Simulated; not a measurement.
Valence configurations of Bh2+ (all share [Rn]). Method: Dirac Kohn-Sham, BLYP, spin-unpolarised, spherical densities, finite nucleus; open shells fill j = l - 1/2 first; Fermi nuclear charge, rms radius 5.97 fm (estimated from 0.836 A^(1/3) + 0.57 fm); computed with a radial shooting solver on a logarithmic mesh with Libxc functionals. Energies are relative to 5f14 6d4 7s1; eigenvalues in eV.

valence               E (eV)  e(5f5/2)  e(5f7/2)  e(6d3/2)  e(6d5/2)  e(7p1/2)
5f14 6d4 7s1           0.000   -55.329   -51.242   -22.107         -         -
5f14 6d4.5 7s0.5       1.170   -54.464   -50.379   -21.535   -19.643         -
5f14 6d5               2.427   -53.628   -49.544   -20.982   -19.130         -
5f14 6d4.5 7p0.5       4.331   -54.995   -50.910   -21.963   -20.052   -16.045
5f14 6d4 7p1           6.437   -56.392   -52.304   -22.958         -   -16.564
5f13.5 6d4.5 7s1      16.119   -58.435   -54.284   -22.919   -20.876         -
5f12 6d4 7s1 7p2      85.517   -73.920   -69.566   -29.664         -   -19.064
5f12 6d4.5 7p2.5      91.059   -73.935   -69.583   -29.877   -27.271   -19.339
5f11.5 6d4.5 7s1 7p2  107.38   -77.123   -72.705   -30.499   -27.769   -19.268
5f11 6d4.5 7s1 7p2.5  137.33   -82.508   -78.021   -32.965   -30.048   -20.330

NIST lists [Rn] 5f14 6d4 7s1 as the ground configuration; this level of theory agrees among the configurations tried. The energies are those of spherical spin-averaged densities, not of single terms.

Time and hardware: 10 timed runs behind this took 0.19 to 0.2 s of wall time each (median 0.2 s), on one thread of Arm Neoverse V2. The hosts were shared with other jobs.
